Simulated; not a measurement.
Values are calculated unless marked as measured or tabulated.
Kinetic energies: the exact non-interacting value of the Kohn-Sham orbitals and orbital-free approximations, as 100 (|E| - |E exact|)/|E exact|, negative where the magnitude is too small. Species: O+ [He] 2s2 2p3; Re2+ [Xe] 4f14 5d5; Cl2+ [Ne] 3s2 3p3; C4+ [He]; Pd [Kr] 4d10. Level of theory: non-relativistic Kohn-Sham, exchange-only PBE, spin-polarised, spherical densities, point nucleus (a radial shooting solver on a logarithmic mesh with Libxc functionals). Every spin shell is full or empty, so the densities are truly spherical. Functionals are evaluated on that one density, not self-consistently.

functional            O+     Re2+     Cl2+      C4+       Pd
exact (hartree)  74.3108  15783.0  458.068  32.2974  4937.38
Thomas-Fermi       -8.94    -4.75    -7.18    -9.00    -5.43
von Weizsacker    -21.36   -63.79   -40.14    0.00   -57.29
TF + vW           +69.70   +31.46   +52.69   +91.00   +37.28
TF + vW/9          -0.20    -0.73    -0.52    +2.12    -0.68
TF + vW/5          +6.79    +2.49    +4.80   +11.00    +3.11
LC94               +0.13    -0.02    +0.18    +1.66    +0.07
APBEK              +0.21    +0.01    +0.30    +1.53    +0.13
revAPBEK           +0.81    +0.16    +0.65    +2.42    +0.31
Perdew 92          -0.18    -0.72    -0.51    +2.14    -0.67
Thakkar            +0.17    -0.79    -0.06    +1.89    -0.54
Pearson            -2.98    -0.89    -1.50    -2.88    -0.94
LKT               +43.34   +16.29   +30.08   +61.71   +19.81
PG1               +36.56   +12.70   +24.33   +54.29   +15.58
DePristo-Kress     -0.62    -0.23    +0.08    +2.18    -0.08
Ernzerhof          +1.18    -0.51    +0.09    +5.86    -0.39

Run times: 5 timed runs behind this took 0.1 to 0.4 s of wall time each (median 0.17 s), on one thread (processor not recorded).
